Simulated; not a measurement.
A set of 12 reactions (hydrolysis), with CCSD(T)/CBS values in kJ/mol:

```tsv
reaction	ΔE
`Cl[BH][GaH2]` + H₂O → `[OH][GaH2]` + `BCl`	-81.4
`CC[O][GeH]([O]C)[O]C` + H₂O → `C[O][GeH]([OH])[O]C` + `CCO`	2.7
`[CH3][AlH][SiH3]` + H₂O → `[OH][AlH][SiH3]` + CH₄	-146.7
`C[N](C)[Ga]([OH])[Cl]` + H₂O → `[OH][Ga]([OH])[Cl]` + `CNC`	-4.0
`OC(F)[O][GeH3]` + H₂O → `[OH][GeH3]` + `OC(O)F`	17.4
`C[S][Mg][Cl]` + H₂O → `C[S][Mg][OH]` + HCl	81.9
`O[SiH](O)C[SiH2]F` + H₂O → `O[SiH2]C[SiH](O)O` + H–F	45.2
`CC(C)(C)C[Si](C)(F)F` + H₂O → `C[Si](O)(F)F` + `CC(C)(C)C`	-122.3
`CC(F)=C=N` + H₂O → `N=C=C(O)F` + CH₄	50.5
`[CH3][In]([SH])[Br]` + H₂O → `[OH][In]([SH])[Br]` + CH₄	-35.7
`[F][SnH2][SH]` + H₂O → `[OH][SnH2][SH]` + H–F	34.0
`O[SiH]([SiH3])[O][AlH2]` + H₂O → `O[SiH](O)[O][AlH2]` + SiH₄	-130.3
```

Isolated molecules relaxed with PBE0-D4/def2-TZVP; ΔE leaves out vibrations. CBS: MP2 limit from def2 TZ/QZ plus the TZ coupled-cluster correction, frozen cores. This one scheme is used for every species. Functionals use def2-TZVPP. B3LYP here is the variant with VWN-RPA as its local correlation; programs differ in this. def2 core potentials past Kr. For Br, Ga, Ge, In, Mg, Sn outer-core shells are correlated without core-valence functions, which leaves a few kJ/mol of doubt a bond. Scalar relativity is left out up to krypton. One conformer a species, not always the lowest.

**Question.** Give the mean, mean absolute and largest difference (level minus CCSD(T)/CBS, kJ/mol) for: r2SCAN-D4, PBE0-D4, B3LYP-D4, ωB97X-V, ωB97M-V, B2PLYP, r2SCAN, PBE0, B3LYP, MP2/def2-TZVPP, SCS-MP2/def2-TZVPP, CCSD/def2-TZVPP, SCS-MP2/def2-QZVPP, MP2/CBS(def2). (An estimate is asked.)

**Answer.** Computed: 
```
             level  mean  mean absolute  largest
         r2SCAN-D4  -3.9            5.5    -14.9
           PBE0-D4   1.0            6.0     13.5
          B3LYP-D4  -3.0            4.2    -13.5
           ωB97X-V  -3.4            4.8    -12.5
           ωB97M-V  -3.1            4.2    -10.9
            B2PLYP  -6.9            7.9    -13.3
            r2SCAN  -4.9            6.6    -15.4
              PBE0  -1.7            6.7    -13.0
             B3LYP  -7.6            9.7    -18.4
    MP2/def2-TZVPP  -3.5            4.0    -12.4
SCS-MP2/def2-TZVPP  -5.7            5.8    -15.5
   CCSD/def2-TZVPP  -3.6            3.9     -7.4
SCS-MP2/def2-QZVPP  -4.2            4.5    -12.7
     MP2/CBS(def2)  -0.6            2.9      6.5
```

The largest T1 diagnostic in the set is 0.015, for `[OH][GaH2]` (customary mark 0.02).

CCSD(T)/CBS is a level of theory with its own doubt, and the functionals carry their triple-zeta basis error, so these figures describe this set and don't rank the functionals.

Wall times of runs on species here (2 to 23 atoms): PBE0-D4/def2-TZVPP single point (34 runs), 0.15 to 16 s each on 2 to 6 threads, plus one NVIDIA H100 GPU for 7 of the runs; CCSD(T)/def2-QZVPP single point (10 runs), 0.75 to 29 s each on 2 to 4 threads, plus one NVIDIA H100 GPU for 3 of the runs; MP2/def2-QZVPP single point (24 runs), 4.6 to 45 s each on 2 to 6 threads, plus one NVIDIA H100 GPU for 7 of the runs; PBE0-D4/def2-TZVP vibrational analysis (24 runs), 0.8 s to 5 min each on 2 to 4 threads. They ran on various AMD EPYC, Arm Neoverse and Intel Xeon processors (where recorded). Some hosts and some GPUs were shared, so the times are rough. The program was a development build.
